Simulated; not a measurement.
Cost and result for the atomization energy of C$_{2}$H$_{2}$F$_{2}$Ge (`F[C]1=[CH][GeH]1[F]`) (7 atoms, 7 bonds).

Total charge 0; spin multiplicity 1. Correlated methods include outer-core shells of Ge, which these sets cover unevenly. Scalar relativity is left out up to krypton. All single points use the PBE0-D4/def2-TZVP geometry. Program: an electronic-structure code. All runs use 4 threads of an Arm Neoverse V2 on a shared host. Times are those of one run each, without the atoms' runs, and a repeat can differ threefold. Electronic energies, without spin–orbit coupling; frozen cores. CCSD(T)/CBS adds CCSD(T) − MP2 in def2-TZVPP to the MP2 limit, and its time is that of the two runs behind it. T1 = 0.013. With those shells the extrapolation isn't a true limit. B3LYP takes the VWN-RPA correlation (the form of Gaussian; ORCA's B3LYP/G).

CCSD(T)/CBS is a level of theory with its own doubt, some kJ/mol a heavy atom from the limit and from the frozen cores, so smaller differences don't rank the functionals.

```tsv
level	functions	atomization (kcal/mol)	difference from CCSD(T)/CBS	per bond
B2PLYP/def2-TZVPP	200	618.3	-8.2	-1.2
PBE-D4/def2-TZVPP (with forces)	200	653.2	26.7	3.8
r2SCAN-D4/def2-TZVPP (with forces)	200	631.7	5.2	0.7
CCSD(T)/CBS(def2)	–	626.5	0.0	0.0
CCSD(T)/def2-TZVPP	200	609.3	-17.2	-2.5
PBE0-D4/def2-TZVPP	200	629.3	2.8	0.4
ωB97X-V/def2-TZVPP	200	628.0	1.5	0.2
ωB97M-V/def2-TZVPP (with forces)	200	624.5	-2.0	-0.3
B3LYP-D4/def2-TZVPP (with forces)	200	619.7	-6.8	-1.0
MP2/def2-QZVPP	377	644.4	17.9	2.6
```

Q: Order the runs by time, with rough figures. (Estimate.)

A: the program gave: PBE-D4/def2-TZVPP (with forces) 1.6 s; PBE0-D4/def2-TZVPP 2 s; B3LYP-D4/def2-TZVPP (with forces) 2.8 s; r2SCAN-D4/def2-TZVPP (with forces) 3.2 s; B2PLYP/def2-TZVPP 3.6 s; ωB97X-V/def2-TZVPP 5 s; ωB97M-V/def2-TZVPP (with forces) 7.5 s; MP2/def2-QZVPP 12 s; CCSD(T)/def2-TZVPP 80 s; CCSD(T)/CBS(def2) 91 s.

From PBE to PBE0 (25 % exact exchange), in def2-TZVPP and without D4, the atomization energy moves by −23.3 kcal/mol: exact exchange takes away binding that semilocal exchange gives to molecules. The D4 term adds +5.1 kcal/mol with B3LYP and +2.6 kcal/mol with PBE0; it sums over pairs of atoms, weighted by their polarisabilities, and B3LYP, whose exchange is more repulsive, gets the larger term. In def2-TZVPP, CCSD(T) changes the Hartree–Fock value by +190.0 kcal/mol (the triples alone add +16.0 kcal/mol) and MP2 changes it by +214.9 kcal/mol; breaking electron pairs costs correlation energy, which Hartree–Fock lacks.

For some Ge, Se and Sn compounds the MP2-based and the directly extrapolated limit differ by 10 to 25 kJ/mol.
